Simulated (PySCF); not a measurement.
Work out the structure from these simulated measurements.

Elements present: B, C, Cl, H and O. Monoisotopic mass: 173.9577 u.

| Property | Result |
| --- | --- |
| NMR, other nuclei | isotropic shieldings of nuclei other than C and H, by class: 89 (1 B), -168 (1 O), 816 (3 Cl) ppm [GIAO PBE0/pcSseg-1] |
| Rotational structure | rotational constants A, B, C: 1.398, 0.847, 0.810 GHz [PBE0-D3(BJ)/def2-SVP] |
| 1H NMR | chemical shifts (computed TMS as zero) by class: 3.03 (6 H) ppm [GIAO PBE0/pcSseg-1] |
| Triplet | lowest triplet excitation (Tamm–Dancoff): 4.70 eV [TDA wB97X-D/def2-SVPD] |
| Polarisability | 95.5 au [wB97X-D/def2-SVPD] |
| UV, first state | lowest singlet excitation: 4.89 eV (254 nm, f = 0.004) [TDDFT wB97X-D/def2-SVPD] |
| Dipole | 8.39 D [wB97X-D/def2-SVPD] |
| 13C NMR | chemical shifts (computed TMS as zero) by class: 236.3 (1 C), 33.2 (2 C) ppm [GIAO PBE0/pcSseg-1] |
| UV, strongest line | among the 10 lowest singlet transitions: S8 at 7.61 eV (163 nm, f = 0.120) [TDDFT wB97X-D/def2-SVPD] |

Electronic properties: PySCF, gas phase, density fitting. Levels stand in brackets. Geometry: PBE0-D3(BJ)/def2-SVP, one conformer, isolated molecule. Each NMR value is the plain mean over a class of atoms that symmetry, rotation or inversion makes alike.

Question: Which formula fits the mass and the elements?

Answer: C3H6BCl3O (calculated 173.9577). No other formula that holds each of these elements comes within 0.0003 u with a fitting electron parity and a possible valence count.

Question: Give a SMILES that accounts for the data.

Answer: 3 carbons fall into 2 classes; from least to most shielded: carbon bonded to 2 C and O (236.3 ppm), carbon bonded to C and 3 H (33.2 ppm, 2 C, up to 5.7 ppm apart in this geometry). All hydrogens form one class (3.03 ppm): hydrogen on carbon. The other shieldings belong to: 89 ppm, boron bonded to 3 Cl and O; -168 ppm, oxygen bonded to B and C; 816 ppm, chlorine bonded to B. By its constants the optimised geometry is an asymmetric top. Structure: B(OCMe2)Cl3 (`CC(C)=O->B(Cl)(Cl)Cl`). The assignments are read from this structure; whether some other isomer fits the data as well wasn't checked.

Wall-clock times with 14 atoms in the input: PBE0/pcSseg-1 NMR shielding, 80 s; TDDFT wB97X-D/def2-SVPD, 2.2 min; PBE0-D3(BJ)/def2-SVP geometry optimisation, 6.4 min. They ran on one thread of AMD EPYC. The times give a sense of scale, and aren't a controlled comparison. The hosts were shared with other jobs, which can slow a run.
